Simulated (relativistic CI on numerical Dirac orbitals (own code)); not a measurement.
Radial Dirac CI calculation of Cn I.

Command:

```sh
python run_levels.py task.json out
```

Input:

```
atom Cn  Z=112  charge=0  electrons=112
nucleus A=285  rms_radius_fm=6.0716
hamiltonian dirac-coulomb  breit=on  qed=on  c_scale=1
orbitals kli  potential=per-configuration
slater_scale 1
correlation none
mixing on
grid step=0.0125 r_max=323.6
scf mixing=0.4 start=green max_iterations=20 tolerance=2e-08 node_fill=0.05
configurations
  [Rn] 5f14 6d10 7s2
  [Rn] 5f14 6d10 7s 7p
  [Rn] 5f14 6d10 7s 7d
  [Rn] 5f14 6d9 7s2 7p
  [Rn] 5f14 6d8 7s2 7p2
end
```

Output:

```
SCF 1: [Rn] 5f14 6d10 7s2
 iter      energy (Ha)   residual   last orbital (Ha)
    1    -47292.713341   2.83e+00     -0.87735
    2    -47322.644902   1.32e+00     -0.45790
    3    -47326.851206   6.24e-01     -0.47791
    4    -47328.074929   5.93e-02     -0.52075
    5    -47328.087576   2.76e-02     -0.51509
    6    -47328.096671   4.31e-03     -0.51592
    7    -47328.098079   1.43e-03     -0.51807
    8    -47328.097979   3.18e-04     -0.51781
    9    -47328.097991   7.01e-05     -0.51773
   10    -47328.097984   1.39e-06     -0.51774
   11    -47328.097983   5.85e-07     -0.51774
   12    -47328.097983   1.26e-07     -0.51774
   13    -47328.097983   1.07e-08     -0.51774
SCF 2: [Rn] 5f14 6d10 7s 7p
 iter      energy (Ha)   residual   last orbital (Ha)
    1    -47292.841369   2.83e+00     -0.24537
    2    -47322.367225   1.33e+00     -0.13664
    3    -47326.625209   6.14e-01     -0.13717
    4    -47327.805369   5.91e-02     -0.14096
    5    -47327.821107   3.27e-02     -0.13520
    6    -47327.825697   1.40e-02     -0.13638
    7    -47327.829780   3.69e-03     -0.13763
    8    -47327.829211   7.59e-04     -0.13719
    9    -47327.829356   9.81e-06     -0.13723
   10    -47327.829358   8.33e-06     -0.13723
   11    -47327.829357   4.74e-06     -0.13723
   12    -47327.829357   1.34e-07     -0.13723
   13    -47327.829357   1.49e-08     -0.13723
SCF 3: [Rn] 5f14 6d10 7s 7d
 iter      energy (Ha)   residual   last orbital (Ha)
    1    -47293.149167   2.82e+00     -0.05857
    2    -47322.246295   1.33e+00     -0.05443
    3    -47326.554057   6.04e-01     -0.05401
    4    -47327.703383   5.30e-02     -0.05395
    5    -47327.712888   4.27e-02     -0.05356
    6    -47327.720598   1.24e-02     -0.05365
    7    -47327.723756   2.74e-03     -0.05368
    8    -47327.723372   2.82e-04     -0.05367
    9    -47327.723433   4.07e-05     -0.05367
   10    -47327.723445   4.55e-06     -0.05367
   11    -47327.723445   1.67e-06     -0.05367
   12    -47327.723445   2.83e-08     -0.05367
   13    -47327.723445   2.20e-08     -0.05367
   14    -47327.723445   4.19e-09     -0.05367
SCF 4: [Rn] 5f14 6d9 7s2 7p
 iter      energy (Ha)   residual   last orbital (Ha)
    1    -47293.579075   2.82e+00     -0.24537
    2    -47322.378833   1.33e+00     -0.14297
    3    -47326.686887   6.05e-01     -0.14605
    4    -47327.831579   5.80e-02     -0.15359
    5    -47327.846186   3.10e-02     -0.14777
    6    -47327.850355   1.44e-02     -0.14897
    7    -47327.854541   3.42e-03     -0.15048
    8    -47327.853977   6.89e-04     -0.15004
    9    -47327.854114   2.15e-05     -0.15008
   10    -47327.854117   5.12e-06     -0.15009
   11    -47327.854116   2.39e-06     -0.15009
   12    -47327.854116   8.19e-08     -0.15009
   13    -47327.854116   7.13e-09     -0.15008
SCF 5: [Rn] 5f14 6d8 7s2 7p2
 iter      energy (Ha)   residual   last orbital (Ha)
    1    -47294.274888   2.81e+00     -0.24537
    2    -47322.016856   1.33e+00     -0.15505
    3    -47326.387517   5.96e-01     -0.16923
    4    -47327.494294   6.34e-02     -0.18532
    5    -47327.512732   1.73e-02     -0.17898
    6    -47327.521308   4.35e-02     -0.18591
    7    -47327.518879   5.94e-03     -0.18184
    8    -47327.518038   7.04e-05     -0.18102
    9    -47327.518024   1.05e-04     -0.18103
   10    -47327.518046   3.27e-06     -0.18106
   11    -47327.518046   1.46e-06     -0.18106
   12    -47327.518046   2.42e-07     -0.18106
   13    -47327.518046   6.03e-09     -0.18106
orbital energies (Ha): 5f5/2 -2.9171  5f7/2 -2.6888  6s -5.0977  6p1/2 -3.6971  6p3/2 -2.1022  6d3/2 -0.5508  6d5/2 -0.4352  7s -0.5177
configuration averages (Ha): Dirac-Coulomb, Breit, QED
  6d10 7s2                    -47328.097983   79.703082   56.940858
  6d10 7s 7p                  -47327.829357   79.702524   56.939070
  6d10 7s 7d                  -47327.723445   79.701949   56.939003
  6d9 7s2 7p                  -47327.854116   79.704045   56.941637
  6d8 7s2 7p2                 -47327.518046   79.705240   56.942533
levels: no., configuration, term, J, E (cm-1), weight
   1 6d10 7s2               1S   0                0.0  0.98
   2 6d9 7s2 7p             3P*  2            28830.1  0.62
   3 6d9 7s2 7p             3F*  3            31829.6  0.49
   4 6d10 7s 7p             3P*  0            40611.1  0.98
   5 6d10 7s 7p             3P*  1            43833.0  0.67
   6 6d9 7s2 7p             3F*  2            51661.7  0.78
   7 6d9 7s2 7p             3F*  4            53641.0  1.00
   8 6d9 7s2 7p             3P*  1            55297.5  0.43
   9 6d9 7s2 7p             1D*  2            55523.7  0.67
  10 6d9 7s2 7p             3D*  3            57116.7  0.74
  11 6d9 7s2 7p             1P*  1            62159.3  0.33
  12 6d10 7s 7p             3P*  2            65520.0  0.93
  13 6d8 7s2 7p2            3F   4            66107.8  0.33
  14 6d8 7s2 7p2            3P   2            73562.9  0.21
lowest total energy -47191.466914 Ha
end: converged
```

Against the reference input this run has: iteration limit 20. The reference run ends at -47191.466914 Ha with Breit and QED terms. The change (iteration limit 20) leaves the energy and the levels as they were.

With so few configurations and no correlation, terms lie too far apart (by 10 to 50 % or more near neutrality), their order can be wrong, and levels of other configurations are missing. Terms and fine structure of an open d or f shell near neutrality can be off by tens of per cent either way.
